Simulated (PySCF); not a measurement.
H3BCl3N, singlet, at a GFN2-xTB geometry, with bond 3-1 at 2.4 times its length; CASCI(4,4)+NEVPT2/6-31G (PySCF).

PySCF was given this input:
```python
from pyscf import gto, scf, mcscf, mrpt
import numpy

mol = gto.M(
    atom='''
B     0.054229   -0.037460   -0.052609
Cl    0.343587    1.744968   -0.296482
Cl    1.193364   -1.500341    3.908071
Cl   -1.584722   -0.605957   -0.610195
N     1.118449   -0.772598   -1.085050
H     1.018775   -1.786345   -1.008474
H     2.071883   -0.502434   -0.837145
H     0.917587   -0.480022   -2.042931
''',
    basis='6-31g',
    charge=0,
    spin=0,
    verbose=4,
)

mf = scf.RHF(mol)
mf.kernel()
mc = mcscf.CASCI(mf, 4, 4)
mc.fix_spin_(ss=0.0)
mc.kernel()
occ = numpy.linalg.eigvalsh(mc.fcisolver.make_rdm1(mc.ci, mc.ncas, mc.nelecas))[::-1]
ss = mc.fcisolver.spin_square(mc.ci, mc.ncas, mc.nelecas)[0]
print('natural occupations', occ.round(4), ' <S^2>', round(ss, 4))
e2 = mrpt.NEVPT(mc).kernel()
print('E(NEVPT2) = %.10f' % (mc.e_tot + e2))
```

It wrote (shortened):

```
PySCF version 2.14.0

[INPUT] verbose = 4
[INPUT] num. atoms = 8
[INPUT] num. electrons = 66
[INPUT] charge = 0
[INPUT] spin (= nelec alpha-beta = 2S) = 0
[INPUT] symmetry False subgroup None
[INPUT] Mole.unit = angstrom
[INPUT] Symbol           X                Y                Z      unit          X                Y                Z       unit  Magmom
[...]
nuclear repulsion = 273.955433635321
number of shells = 37
number of NR pGTOs = 194
number of NR cGTOs = 63
basis = 6-31g
ecp = {}

******** <class 'pyscf.scf.hf.RHF'> ********
method = RHF
initial guess = minao
damping factor = 0
level_shift factor = 0
DIIS = <class 'pyscf.scf.diis.CDIIS'>
diis_start_cycle = 1
diis_space = 8
diis_damp = 0
SCF conv_tol = 1e-09
SCF conv_tol_grad = None
SCF max_cycles = 50
direct_scf = True
direct_scf_tol = 1e-13
Set gradient conv threshold to 3.16228e-05
Initial guess from minao.
init E= -1459.53214577887
[...]
cycle= 1 E= -1459.01993125188  delta_E= 0.512  |g|= 0.644  |ddm|= 2.32

WARN: HOMO -0.184392829954339 == LUMO -0.18439140677013

cycle= 2 E= -1458.32809442126  delta_E= 0.692  |g|= 1.13  |ddm|= 3.02
[...]
cycle= 3 E= -1459.15631389677  delta_E= -0.828  |g|= 0.309  |ddm|= 2.65
[...]
cycle= 4 E= -1459.18137131228  delta_E= -0.0251  |g|= 0.18  |ddm|= 0.265
[...]
cycle= 5 E= -1459.19313407452  delta_E= -0.0118  |g|= 0.0754  |ddm|= 0.216
[...]
cycle= 6 E= -1459.1970439979  delta_E= -0.00391  |g|= 0.0191  |ddm|= 0.177
[...]
cycle= 7 E= -1459.19823073993  delta_E= -0.00119  |g|= 0.0124  |ddm|= 0.127
[...]
cycle= 8 E= -1459.19872825653  delta_E= -0.000498  |g|= 0.00672  |ddm|= 0.103
[...]
cycle= 9 E= -1459.19881083127  delta_E= -8.26e-05  |g|= 0.0013  |ddm|= 0.0483
[...]
cycle= 10 E= -1459.19881359664  delta_E= -2.77e-06  |g|= 0.000466  |ddm|= 0.012
[...]
cycle= 11 E= -1459.19881383974  delta_E= -2.43e-07  |g|= 5.77e-05  |ddm|= 0.00278
[...]
cycle= 12 E= -1459.19881384729  delta_E= -7.55e-09  |g|= 3.62e-05  |ddm|= 0.000343
[...]
cycle= 13 E= -1459.19881385288  delta_E= -5.59e-09  |g|= 1.9e-05  |ddm|= 0.000321
[...]
cycle= 14 E= -1459.19881385541  delta_E= -2.53e-09  |g|= 1.08e-05  |ddm|= 0.000248
[...]
cycle= 15 E= -1459.19881385628  delta_E= -8.74e-10  |g|= 3.22e-06  |ddm|= 0.000201
[...]
Extra cycle  E= -1459.1988138563  delta_E= -2.27e-11  |g|= 2.06e-06  |ddm|= 1.42e-05
converged SCF energy = -1459.1988138563

******** <class 'pyscf.mcscf.casci.CASCI'> ********
CAS (2e+2e, 4o), ncore = 31, nvir = 28
natorb = False
canonicalization = True
sorting_mo_energy = False
******** <class 'pyscf.fci.addons.SpinPenaltyFCISolver'> ********
max. cycles = 200
conv_tol = 1e-08
davidson only = True
linear dependence = 1e-12
level shift = 0.001
max iter space = 12
nroots = 1
pspace_size = 400
spin = None
Density matrix diagonal elements [1.99999651e+00 1.71512191e+00 2.84704495e-01 1.77089247e-04]
CASCI converged
CASCI E = -1459.20818913509  E(CI) = -3.69837335961074  S^2 = 0.0000000
natural occupations [2.     1.8285 0.1715 0.    ]  <S^2> 0.0

******** <class 'pyscf.mrpt.nevpt2.NEVPT'> ********
NEVPT2 (2e+2e, 4o), ncore = 31, nvir = 28
root = 0

WARN: Active orbitals [3] (occs = [1.18257821e-07]) are canonicalized with external orbitals

Natural occ [1.99999651e+00 1.82852224e+00 1.71481134e-01 1.18257821e-07]
Natural orbital (expansion on meta-Lowdin AOs) in CAS space
               #1        #2        #3        #4
0 B 1s           0.00000   0.00286  -0.00512   0.00040
0 B 2s          -0.00000  -0.22079   0.40985   0.04597
0 B 3s          -0.00000  -0.03990   0.03994  -0.03372
0 B 2px          0.00308  -0.08426   0.13398  -0.10835
0 B 2py          0.00375   0.11576  -0.19115   0.06893
0 B 2pz          0.00050  -0.34959   0.60890   0.14949
0 B 3px          0.00430  -0.01588   0.00871  -0.03317
0 B 3py          0.00525   0.01950  -0.01240   0.02526
0 B 3pz          0.00070  -0.04854   0.03943   0.01459
1 Cl 1s          0.00000  -0.00001   0.00001  -0.00001
1 Cl 2s          0.00000  -0.00012   0.00017  -0.00022
1 Cl 3s         -0.00089   0.00480  -0.01644  -0.00881
1 Cl 4s         -0.00125  -0.01581   0.02580  -0.06141
1 Cl 2px        -0.00000  -0.00002   0.00003   0.00009
1 Cl 2py        -0.00000   0.00004  -0.00009  -0.00022
1 Cl 2pz        -0.00000  -0.00013   0.00021  -0.00008
1 Cl 3px        -0.00090   0.02593  -0.03401   0.05006
1 Cl 3py         0.00219  -0.05663   0.10339   0.02449
1 Cl 3pz        -0.00189   0.13187  -0.21027  -0.06353
1 Cl 4px         0.00009   0.00836  -0.01118  -0.00849
1 Cl 4py         0.00097   0.00210   0.00200   0.03332
1 Cl 4pz         0.00067   0.02082  -0.03685   0.01722
2 Cl 1s         -0.00000   0.00001   0.00001   0.00000
2 Cl 2s         -0.00000   0.00046   0.00003  -0.00000
2 Cl 3s         -0.00000   0.02126  -0.00354  -0.00003
2 Cl 4s          0.00000  -0.01997   0.00482  -0.00311
2 Cl 2px        -0.00136  -0.00062  -0.00029  -0.00000
2 Cl 2py        -0.00165   0.00077   0.00036   0.00000
2 Cl 2pz        -0.00022  -0.00194  -0.00095  -0.00001
2 Cl 3px         0.63000   0.25252   0.13678   0.00494
2 Cl 3py         0.76807  -0.30919  -0.17199  -0.00397
2 Cl 3pz         0.10249   0.76490   0.44807  -0.00059
2 Cl 4px         0.03196   0.01727   0.00595  -0.00366
2 Cl 4py         0.03897  -0.02194  -0.00750   0.00190
2 Cl 4pz         0.00520   0.05823   0.01966   0.00824
3 Cl 1s         -0.00000  -0.00001   0.00001  -0.00001
3 Cl 2s         -0.00000  -0.00012   0.00017  -0.00022
3 Cl 3s          0.00089   0.00480  -0.01644  -0.00881
3 Cl 4s          0.00125  -0.01581   0.02580  -0.06141
3 Cl 2px        -0.00000  -0.00003   0.00006   0.00024
3 Cl 2py        -0.00000   0.00003  -0.00004  -0.00003
3 Cl 2pz        -0.00000  -0.00013   0.00022  -0.00005
3 Cl 3px         0.00206   0.04317  -0.08004  -0.00532
3 Cl 3py        -0.00077  -0.03561   0.04727  -0.04302
3 Cl 3pz         0.00207   0.13468  -0.21776  -0.07254
3 Cl 4px         0.00101  -0.00303   0.00055  -0.03630
3 Cl 4py         0.00037  -0.01178   0.01630  -0.00057
3 Cl 4pz        -0.00050   0.01896  -0.03495   0.01269
4 N 1s          -0.00000   0.00003  -0.00004  -0.00019
4 N 2s          -0.00000   0.04229  -0.07848   0.44159
4 N 3s          -0.00000   0.00927  -0.01513   0.18824
4 N 2px         -0.00072  -0.02414   0.04468   0.10187
4 N 2py         -0.00088   0.01493  -0.02989  -0.06934
4 N 2pz         -0.00012   0.03651  -0.05064  -0.10653
4 N 3px         -0.00098  -0.00369   0.01036   0.03483
4 N 3py         -0.00119   0.00285  -0.00939  -0.02374
4 N 3pz         -0.00016   0.00133   0.00672  -0.03615
5 H 1s          -0.00087  -0.00303   0.00253  -0.38991
5 H 2s          -0.00088  -0.00970   0.01607  -0.26562
6 H 1s           0.00087  -0.00303   0.00253  -0.38991
6 H 2s           0.00088  -0.00970   0.01607  -0.26562
7 H 1s          -0.00000  -0.07543   0.14795  -0.39118
7 H 2s          -0.00000  -0.02127   0.04833  -0.26952
<CAS-nat-orb|mo-hf>  32     32       1.00000000
<CAS-nat-orb|mo-hf>  33     33       0.96517777
<CAS-nat-orb|mo-hf>  34     34       0.96512728
<CAS-nat-orb|mo-hf>  35     35       0.99129924
Sr    (-1)',   E = -0.01242445623351
Si    (+1)',   E = -0.00377946275718
Sijrs (0)  ,   E = -0.22062764554892
Sijr  (+1) ,   E = -0.03799998439582
Srsi  (-1) ,   E = -0.02405850873638
Srs   (-2) ,   E = -0.00694250707681
Sij   (+2) ,   E = -0.00320246209703
Sir   (0)' ,   E = -0.02614130706045
Nevpt2 Energy = -0.335176333906100
E(NEVPT2) = -1459.5433654690
```
